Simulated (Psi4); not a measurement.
Intended: CH₃S, charge -1, singlet, at a GFN2-xTB geometry (a state made from the parent by changing its charge) (a gas-phase anion, which may not be bound at this level), Psi4 with CCSD/6-31G.

Psi4 was given this input:
```
memory 2 GB

molecule mol {
-1 1
C    -1.10848822   -0.03295600   -0.00299142
S     0.69555693    0.02067931    0.00187706
H    -1.47248903   -0.64741220   -0.83514922
H    -1.48276524   -0.46235895    0.93406218
H    -1.52272722    0.97663817
}

set {
  basis 6-31g
  reference rhf
}

energy('ccsd')
print_variables()
```

It wrote (shortened):

```
Traceback (most recent call last):
  File "psi4", line 375, in <module>
  File "<string>", line 15, in <module>
  File "site-packages/psi4/driver/molutil.py", line 285, in geometry
  File "site-packages/qcelemental/molparse/from_string.py", line 263, in from_string
  File "site-packages/qcelemental/molparse/from_string.py", line 237, in from_string
  File "site-packages/qcelemental/molparse/from_string.py", line 218, in parse_as_psi4_ish

qcelemental.exceptions.MoleculeFormatError: Unprocessable Molecule remnants under [psi4, xyz, xyz+, psi4+]:
H    -1.52272722    0.97663817

Printing out the relevant lines from the Psithon --> Python processed input file:
    from psi4.driver.wrapper_database import database, db, DB_RGT, DB_RXN
    from psi4.driver.wrapper_autofrag import auto_fragments
    psi4_io = core.IOManager.shared_object()
    core.set_memory_bytes(2000000000)

--> mol = geometry("""
    -1 1
    C    -1.10848822   -0.03295600   -0.00299142
    S     0.69555693    0.02067931    0.00187706
    H    -1.47248903   -0.64741220   -0.83514922
    H    -1.48276524   -0.46235895    0.93406218

!------------------------------------------------------------------!
!                                                                  !
!  Unprocessable Molecule remnants under [psi4, xyz, xyz+, psi4+]: !
! H    -1.52272722    0.97663817                                   !
!                                                                  !
!------------------------------------------------------------------!
```

Q: Diagnose this run.

A: The z coordinate of atom 5 was lost. The program stops before any SCF cycle: `qcelemental.exceptions.MoleculeFormatError: Unprocessable Molecule remnants under [psi4, xyz, xyz+, psi4+]:`. Mend: give three coordinates.
```diff
 -1 1
-C    -1.10848822   -0.03295600   -0.00299142
-S     0.69555693    0.02067931    0.00187706
-H    -1.47248903   -0.64741220   -0.83514922
-H    -1.48276524   -0.46235895    0.93406218
-H    -1.52272722    0.97663817
+C    -1.108488   -0.032956   -0.002991
+S     0.695557    0.020679    0.001877
+H    -1.472489   -0.647412   -0.835149
+H    -1.482765   -0.462359    0.934062
+H    -1.522727    0.976638   -0.110997
 }
```
The mended run converges to -437.24995 Eh.
